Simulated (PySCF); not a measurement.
# Substituent chemical shifts

Parent skeleton `[CH3:1][S:2][GeH3:3]`; one hydrogen on atom 3 is replaced by X. Hydrogens on one atom are averaged.

Calculated, not measured (PySCF 2.14.0 with density-fitted response routines): geometry from PBE0-D3(BJ)/def2-SVP, σ from GIAO-PBE0/pcSseg-1. A single conformation, relativity neglected, in vacuum, averaged over atoms made equivalent by symmetry, fast rotation or ring inversion.

Scale: ¹³C (σref 184.41) and ¹H (σref 31.27) vs TMS; ³³S (σref 495.66) vs CS2; ⁷³Ge (σref 1330.28) vs GeMe4 (reference shieldings calculated alike).

Parent (X = H): C1 16.3, S2 -215.4, Ge3 -148.3, H(C1) 1.94, H(Ge3) 4.57 ppm. Effects are Δδ = δ(X) − δ(H), positive for deshielding.

**Question.** Give Δδ (ppm) for X = Cl, COOCH3, cPr, NH2, PH2.

**Answer.** 
```csv
X,SMILES,C1,S2,Ge3,H(C1),H(Ge3)
Cl,C[S][GeH2][Cl],-2.4,+88.9,+182.2,+0.21,+1.24
COOCH3,CO[C](=O)[GeH2][S]C,-2.4,+16.1,+12.1,+0.28,+0.25
cPr,C[S][GeH2][CH]1CC1,-1.1,+35.8,+114.8,+0.10,-0.13
NH2,C[S][GeH2][NH2],-3.7,+39.3,+128.2,+0.22,+0.69
PH2,C[S][GeH2][PH2],+0.8,+23.3,+78.3,+0.04,+0.53
```

**Question.** Which position responds most, and to which substituents?

**Answer.** Ge3: from +12.1 ppm with COOCH3 to +182.2 ppm with Cl.

Run times: 6 timed runs behind this (PBE0/pcSseg-1 NMR shielding; inputs of 9 to 16 atoms) took 11 to 64 s of wall time each (median 15 s), on one thread of Arm Neoverse N1 or Arm Neoverse V2. The hosts were shared, so the times are rough.
